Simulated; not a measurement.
Compare A (`CNC[SiH2]Cl`) with its isomer B (`C[SiH](Cl)CN`).

Gas-phase electronic energies from the program, PBE0-D4/def2-TZVP geometries. CCSD(T)/CBS is the MP2 limit (def2-TZVPP, def2-QZVPP) plus CCSD(T) − MP2 in def2-TZVPP, frozen cores. DFT in def2-TZVPP. B3LYP here is the variant with VWN-RPA as its local correlation; programs differ in this. Each species was taken in one conformer, which may not be the lowest.

(1) Which isomer does CCSD(T)/CBS put lower? Give the gap. (Best estimate.)

(2) Give E(B) − E(A) in kJ/mol with B3LYP-D4, MP2/def2-TZVPP, PBE0-D4, B2PLYP, ωB97M-V, PBE-D4, HF/def2-TZVPP. (An estimate is asked.)

Largest T1 diagnostic: 0.009.

## Answers

(1) The program gave: B, by 84.4 kJ/mol.

(2) The calculation gave: B3LYP-D4 -80.3, MP2/def2-TZVPP -85.6, PBE0-D4 -83.1, B2PLYP -82.4, ωB97M-V -85.0, PBE-D4 -81.5, HF/def2-TZVPP -77.1. None reverses the order clearly.

In def2-TZVPP, CCSD(T) changes the Hartree–Fock value by −4.4 kJ/mol (the triples alone add −0.2 kJ/mol) and MP2 changes it by −8.5 kJ/mol.

Wall times of runs on species here (13 atoms): PBE-D4/def2-TZVPP single point (2 runs), 2.7 to 3.4 s each; CCSD(T)/def2-TZVPP single point (2 runs), 3.6 to 4.5 min each. They ran on 4 threads of Arm Neoverse V1 or Arm Neoverse V2. The hosts were shared, and the program was a development build.
